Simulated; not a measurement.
**Nudged elastic band run: BClFH4N**

input.yaml

```yaml
crystal:
  periodic: [false, false, false]
  atoms:
    - { symbol: B, position_ang: [0.009117, -0.192426, 0.238056] }
    - { symbol: Cl, position_ang: [0.220689, 0.790169, 1.806366] }
    - { symbol: H, position_ang: [0.931582, -0.05347, -0.507721] }
    - { symbol: F, position_ang: [-1.234539, -0.08022, -0.303257] }
    - { symbol: "N", position_ang: [0.069888, -1.748968, 0.774437] }
    - { symbol: H, position_ang: [-0.066774, -2.395704, 0.007407] }
    - { symbol: H, position_ang: [0.955277, -1.949422, 1.219811] }
    - { symbol: H, position_ang: [-0.665941, -1.898759, 1.454401] }
basis:
  gaussian: { orbitals: "6-31G*" }
hamiltonian:
  xc: { name: BHLYP }
  dispersion: d4
neb:
  order_check: false
  images: 9
  f_tol: 0.05
  max_iterations: 60
  final_atoms:
    - { symbol: B, position_ang: [0.07646069, -0.62298845, -0.54660389] }
    - { symbol: Cl, position_ang: [-0.30102859, -0.06826186, 3.32200734] }
    - { symbol: H, position_ang: [1.01490835, 0.02938773, -0.85960069] }
    - { symbol: F, position_ang: [-1.104775, -0.37582691, -1.09154789] }
    - { symbol: "N", position_ang: [0.17756632, -1.6314982, 0.42470749] }
    - { symbol: H, position_ang: [-0.56937352, -2.28873315, 0.56525923] }
    - { symbol: H, position_ang: [1.07237925, -1.97252925, 0.72163061] }
    - { symbol: H, position_ang: [-0.14683852, -0.59834992, 2.15364779] }
  initial_path:
    images:
      - { positions_ang: [[0.009117, -0.192426, 0.238056], [0.220689, 0.790169, 1.806366], [0.931582, -0.05347, -0.507721], [-1.234539, -0.08022, -0.303257], [0.069888, -1.748968, 0.774437], [-0.066774, -2.395704, 0.007407], [0.955277, -1.949422, 1.219811], [-0.665941, -1.898759, 1.454401]] }
      - { positions_ang: [[-0.00592764, -0.15745775, 0.18628868], [0.1765407, 0.63968091, 1.88260069], [0.93422003, -0.03877303, -0.53565914], [-1.23300996, -0.08264217, -0.37154356], [0.07973618, -1.7491986, 0.73971331], [-0.12839867, -2.42587331, 0.0270739], [0.90810312, -1.94882566, 1.26629638], [-0.51196476, -1.7657104, 1.49472975]] }
      - { positions_ang: [[-0.02097227, -0.12248949, 0.13452136], [0.13239241, 0.48919283, 1.95883537], [0.93685806, -0.02407607, -0.56359728], [-1.23148092, -0.08506435, -0.43983013], [0.08958436, -1.74942919, 0.70498962], [-0.19002334, -2.45604261, 0.04674079], [0.86092924, -1.94822932, 1.31278177], [-0.35798852, -1.6326618, 1.5350585]] }
      - { positions_ang: [[-0.03601691, -0.08752124, 0.08275404], [0.08824411, 0.33870474, 2.03507006], [0.93949608, -0.0093791, -0.59153542], [-1.22995188, -0.08748652, -0.50811669], [0.09943254, -1.74965979, 0.67026593], [-0.25164801, -2.48621192, 0.06640769], [0.81375536, -1.94763298, 1.35926715], [-0.20401228, -1.49961319, 1.57538725]] }
      - { positions_ang: [[-0.05106155, -0.05255299, 0.03098672], [0.04409581, 0.18821666, 2.11130474], [0.94213411, 0.00531787, -0.61947356], [-1.22842285, -0.0899087, -0.57640326], [0.10928072, -1.74989039, 0.63554224], [-0.31327268, -2.51638122, 0.08607459], [0.76658148, -1.94703664, 1.40575253], [-0.05003604, -1.36656459, 1.61571599]] }
      - { positions_ang: [[-0.06610618, -0.01758473, -0.0207806], [-5.248e-05, 0.03772857, 2.18753943], [0.94477214, 0.02001483, -0.6474117], [-1.22689381, -0.09233087, -0.64468982], [0.11912889, -1.75012098, 0.60081855], [-0.37489735, -2.54655053, 0.10574149], [0.71940759, -1.9464403, 1.45223792], [0.1039402, -1.23351599, 1.65604474]] }
      - { positions_ang: [[-0.03759281, -0.13866548, -0.12594526], [-0.0602477, 0.01653049, 2.41443301], [0.95879938, 0.02188941, -0.6898495], [-1.20247005, -0.14903008, -0.73406143], [0.13081638, -1.72639643, 0.56559634], [-0.41379259, -2.49498705, 0.19764504], [0.79000193, -1.95165809, 1.30611645], [0.05378445, -1.10648277, 1.75556535]] }
      - { positions_ang: [[-0.00907943, -0.25974622, -0.23110992], [-0.12044293, -0.0046676, 2.64132659], [0.97282663, 0.02376399, -0.7322873], [-1.17804628, -0.20572929, -0.82343305], [0.14250387, -1.70267187, 0.53037412], [-0.45268782, -2.44342358, 0.28954858], [0.86059626, -1.95687588, 1.15999499], [0.00362871, -0.97944956, 1.85508596]] }
      - { positions_ang: [[0.01943394, -0.38082696, -0.33627457], [-0.18063815, -0.02586569, 2.86822018], [0.98685387, 0.02563857, -0.77472509], [-1.15362252, -0.26242849, -0.91280466], [0.15419135, -1.67894731, 0.49515191], [-0.49158305, -2.3918601, 0.38145213], [0.93119059, -1.96209367, 1.01387353], [-0.04652703, -0.85241634, 1.95460657]] }
      - { positions_ang: [[0.04794732, -0.50190771, -0.44143923], [-0.24083337, -0.04706378, 3.09511376], [1.00088111, 0.02751315, -0.81716289], [-1.12919876, -0.3191277, -1.00217627], [0.16587884, -1.65522276, 0.4599297], [-0.53047829, -2.34029662, 0.47335568], [1.00178492, -1.96731146, 0.86775207], [-0.09668277, -0.72538313, 2.05412718]] }
      - { positions_ang: [[0.07646069, -0.62298845, -0.54660389], [-0.30102859, -0.06826186, 3.32200734], [1.01490835, 0.02938773, -0.85960069], [-1.104775, -0.37582691, -1.09154789], [0.17756632, -1.6314982, 0.42470749], [-0.56937352, -2.28873315, 0.56525923], [1.07237925, -1.97252925, 0.72163061], [-0.14683852, -0.59834992, 2.15364779]] }
```

Run as:

```bash
$ dft run input.yaml --threads 2 --pin off --max-ram 3072MiB --backend cpu --events-out ev --progress --plain --runs-dir out
```

Output, in part (warnings, iteration lines, the closing report on the highest movable image, with atoms numbered from 0):

```
NEB end point (image 0): max|allowed force component| = 2.696e-2 eV/Å (the criterion of neb.relax_end_points is 1.000e-2)
NEB end point (image 10): max|allowed force component| = 2.081e-2 eV/Å (the criterion of neb.relax_end_points is 1.000e-2)
NEB iter   1: max|band force component| = 5.788e0 eV/Å  barrier→ = 6.0751 eV  barrier← = 5.4396 eV  Δτ_max = 0.2000 Å  (273 SCF iters)
NEB iter   2: max|band force component| = 3.223e0 eV/Å  barrier→ = 3.3414 eV  barrier← = 2.7058 eV  Δτ_max = 0.2000 Å  (288 SCF iters)
NEB iter   3: max|band force component| = 2.677e0 eV/Å  barrier→ = 2.1855 eV  barrier← = 1.5499 eV  Δτ_max = 0.2000 Å  (260 SCF iters)
NEB iter   4: max|band force component| = 2.077e0 eV/Å  barrier→ = 1.6506 eV  barrier← = 1.0151 eV  Δτ_max = 0.1946 Å  (258 SCF iters)
NEB iter   5: max|band force component| = 1.272e0 eV/Å  barrier→ = 1.4762 eV  barrier← = 0.8407 eV  Δτ_max = 0.1002 Å  (262 SCF iters)
NEB iter   6: max|band force component| = 6.887e-1 eV/Å  barrier→ = 1.3878 eV  barrier← = 0.7522 eV  Δτ_max = 0.0934 Å  (260 SCF iters)
NEB iter   7: max|band force component| = 6.865e-1 eV/Å  barrier→ = 1.3041 eV  barrier← = 0.6685 eV  Δτ_max = 0.1754 Å  (257 SCF iters)
NEB iter   8: max|band force component| = 8.257e-1 eV/Å  barrier→ = 1.3481 eV  barrier← = 0.7126 eV  Δτ_max = 0.0889 Å  (262 SCF iters)
NEB iter   9: max|band force component| = 5.607e-1 eV/Å  barrier→ = 1.3808 eV  barrier← = 0.7452 eV  Δτ_max = 0.0892 Å  (243 SCF iters)
NEB iter  10: max|band force component| = 5.858e-1 eV/Å  barrier→ = 1.4079 eV  barrier← = 0.7724 eV  Δτ_max = 0.0427 Å  (254 SCF iters)
NEB iter  11: max|band force component| = 6.165e-1 eV/Å  barrier→ = 1.4044 eV  barrier← = 0.7688 eV  CI = image 6  Δτ_max = 0.0443 Å  (248 SCF iters)
NEB iter  12: max|band force component| = 4.596e-1 eV/Å  barrier→ = 1.3969 eV  barrier← = 0.7613 eV  CI = image 6  Δτ_max = 0.0443 Å  (233 SCF iters)
NEB iter  13: max|band force component| = 3.630e-1 eV/Å  barrier→ = 1.3764 eV  barrier← = 0.7409 eV  CI = image 6  Δτ_max = 0.0884 Å  (234 SCF iters)
NEB iter  14: max|band force component| = 2.960e-1 eV/Å  barrier→ = 1.3438 eV  barrier← = 0.7082 eV  CI = image 6  Δτ_max = 0.0885 Å  (232 SCF iters)
NEB iter  15: max|band force component| = 6.305e-1 eV/Å  barrier→ = 1.3571 eV  barrier← = 0.7216 eV  CI = image 6  Δτ_max = 0.0444 Å  (246 SCF iters)
NEB iter  16: max|band force component| = 4.805e-1 eV/Å  barrier→ = 1.3456 eV  barrier← = 0.7100 eV  CI = image 6  Δτ_max = 0.0308 Å  (240 SCF iters)
NEB iter  17: max|band force component| = 3.764e-1 eV/Å  barrier→ = 1.3387 eV  barrier← = 0.7032 eV  CI = image 6  Δτ_max = 0.0332 Å  (231 SCF iters)
NEB iter  18: max|band force component| = 1.040e-1 eV/Å  barrier→ = 1.3375 eV  barrier← = 0.7020 eV  CI = image 6  Δτ_max = 0.0237 Å  (225 SCF iters)
NEB iter  19: max|band force component| = 4.479e-2 eV/Å  barrier→ = 1.3367 eV  barrier← = 0.7011 eV  CI = image 6  Δτ_max = 0.0000 Å  (436 SCF iters)
Total energy: -17470.37248559 eV, -642.0243470017 hartree
Atom 0 at     0.048198    -0.455469    -0.182984 Å, force    -0.016837     0.010981     0.007284 eV/Å
Atom 1 at    -0.282219     0.329026     2.509593 Å, force    -0.002834    -0.003135     0.008256 eV/Å
Atom 2 at     1.011634     0.174818    -0.417533 Å, force     0.002387    -0.005676     0.002244 eV/Å
Atom 3 at    -1.106392    -0.240394    -0.745236 Å, force     0.008182    -0.006832     0.002110 eV/Å
Atom 4 at     0.138111    -1.697658     0.661573 Å, force     0.034332     0.002763    -0.027930 eV/Å
Atom 5 at    -0.599919    -2.373863     0.515156 Å, force    -0.012887     0.009440     0.027085 eV/Å
Atom 6 at     1.042746    -2.147029     0.688249 Å, force    -0.003652    -0.002923     0.008855 eV/Å
Atom 7 at    -0.032861    -1.118231     1.660683 Å, force    -0.008692    -0.004619    -0.027903 eV/Å
Dipole moment:     0.384011    -1.235786    -0.952396 e Å
```

The forces met the threshold. A vibrational analysis at the climbing image gives one clearly imaginary mode, 581i cm⁻¹: a first-order saddle point. The orbitals stay closed-shell, which can raise the energy where a bond breaks towards radicals; this wasn't checked here.

Final band (atoms are numbered from 1 in the order of the input):

```json
{"image": "0", "path coordinate (Å)": "0.00", "energy (eV)": "0.00", "B1–Cl2 (Å)": "1.86", "N5–H8 (Å)": "1.01", "Cl2–H8 (Å)": "2.85"}
{"image": "1", "path coordinate (Å)": "0.43", "energy (eV)": "0.02", "B1–Cl2 (Å)": "1.86", "N5–H8 (Å)": "1.01", "Cl2–H8 (Å)": "2.73"}
{"image": "2", "path coordinate (Å)": "0.86", "energy (eV)": "0.05", "B1–Cl2 (Å)": "1.86", "N5–H8 (Å)": "1.01", "Cl2–H8 (Å)": "2.66"}
{"image": "3", "path coordinate (Å)": "1.28", "energy (eV)": "0.08", "B1–Cl2 (Å)": "1.87", "N5–H8 (Å)": "1.01", "Cl2–H8 (Å)": "2.58"}
{"image": "4", "path coordinate (Å)": "1.71", "energy (eV)": "0.36", "B1–Cl2 (Å)": "2.02", "N5–H8 (Å)": "1.01", "Cl2–H8 (Å)": "2.14"}
{"image": "5", "path coordinate (Å)": "2.14", "energy (eV)": "1.06", "B1–Cl2 (Å)": "2.43", "N5–H8 (Å)": "1.05", "Cl2–H8 (Å)": "1.91"}
{"image": "6", "path coordinate (Å)": "2.57", "energy (eV)": "1.34", "B1–Cl2 (Å)": "2.82", "N5–H8 (Å)": "1.17", "Cl2–H8 (Å)": "1.70"}
{"image": "7", "path coordinate (Å)": "2.98", "energy (eV)": "0.92", "B1–Cl2 (Å)": "3.00", "N5–H8 (Å)": "1.64", "Cl2–H8 (Å)": "1.35"}
{"image": "8", "path coordinate (Å)": "3.39", "energy (eV)": "0.69", "B1–Cl2 (Å)": "3.36", "N5–H8 (Å)": "1.96", "Cl2–H8 (Å)": "1.30"}
{"image": "9", "path coordinate (Å)": "3.80", "energy (eV)": "0.65", "B1–Cl2 (Å)": "3.69", "N5–H8 (Å)": "2.05", "Cl2–H8 (Å)": "1.29"}
{"image": "10", "path coordinate (Å)": "4.21", "energy (eV)": "0.64", "B1–Cl2 (Å)": "3.93", "N5–H8 (Å)": "2.04", "Cl2–H8 (Å)": "1.29"}
```

Run time: 9.7 min on 2 threads of AMD EPYC (Zen 3), on a shared host, peak memory 0.15 GiB.
